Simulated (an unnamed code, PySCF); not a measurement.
C₄H₈F₂Sn (SMILES C=[CH][Sn]([F])([F])[CH2]C), singlet, at a GFN2-xTB geometry (such geometries of metal compounds can be far from the true shape) (all electrons, no relativity). Base run: CASSCF(6,4)/STO-3G run with PySCF.

Here is a job for PySCF.
```python
from pyscf import gto, scf, mcscf
import numpy

mol = gto.M(
    atom='''
C    -2.806738   -0.414125   -1.206497
C    -1.857636   -1.109952   -0.627118
Sn   -0.024747   -0.114061    0.165700
F    -0.386646    1.795727   -0.429891
F    -0.354889   -0.115071    2.169077
C     2.248224   -0.191637    0.100495
C     2.806374    0.407965   -1.161122
H    -2.729235    0.651844   -1.351738
H    -3.715177   -0.884151   -1.561270
H    -1.897723   -2.173499   -0.452681
H     2.517785   -1.236643    0.231746
H     2.506912    0.380569    0.989401
H     2.446784    1.424417   -1.302614
H     3.894471    0.441448   -1.086838
H     2.545989   -0.180359   -2.038243
''',
    basis='sto-3g',
    charge=0,
    spin=0,
    verbose=4,
)

mf = scf.RHF(mol)
mf.kernel()
mc = mcscf.CASSCF(mf, 4, 6)
mc.fix_spin_(ss=0.0)
mc.kernel()
occ = numpy.linalg.eigvalsh(mc.fcisolver.make_rdm1(mc.ci, mc.ncas, mc.nelecas))[::-1]
ss = mc.fcisolver.spin_square(mc.ci, mc.ncas, mc.nelecas)[0]
print('natural occupations', occ.round(4), ' <S^2>', round(ss, 4))
```

Programs used: unnamed code, PySCF; a row that names a program was run with it.

The base run was repeated with changes; each row names its change, and settings that it needs were set with it.

```csv
change,ΔE vs base (mEh),natural occupations,<S^2> of the state
base,0.000,2.00 2.00 1.96 0.04,0.00
conv_tol = 1e-5,0.013,2.00 2.00 1.96 0.04,0.00
"active space = 4 electrons, 5 orbitals",-26.033,1.96 1.94 0.06 0.04 0.00,0.00
correction = SC-NEVPT2,…,2.00 2.00 1.96 0.04,0.00
"active space = 4 electrons, 6 orbitals",-26.702,1.96 1.94 0.06 0.04 0.00 0.00,0.00
"active space = 6 electrons, 8 orbitals",…,…,0.00
start = MP2 natural orbitals,-24.011,2.00 2.00 1.89 0.11,0.00
orbitals = fixed (CASCI); correction = SC-NEVPT2,…,2.00 2.00 1.99 0.01,0.00
code = unnamed,-23.985,-,-
orbitals = fixed (CASCI),14.037,2.00 2.00 1.99 0.01,0.00
"active space = 2 electrons, 2 orbitals",0.564,1.96 0.04,0.00
```

**Question.** What belongs in the gaps?

**Answer.** 
- correction = SC-NEVPT2, ΔE vs base (mEh): -277.9
- active space = 6 electrons, 8 orbitals, ΔE vs base (mEh): -71.869
- active space = 6 electrons, 8 orbitals, natural occupations: 1.97 1.94 1.89 0.11 0.06 0.03 0.00 0.00
- orbitals = fixed (CASCI); correction = SC-NEVPT2, ΔE vs base (mEh): -279.6

Active orbitals are taken around the Fermi level unless the row says otherwise; CASSCF can end in different local minima, and two programs can end on different orbitals. State-averaged rows give the lowest state.
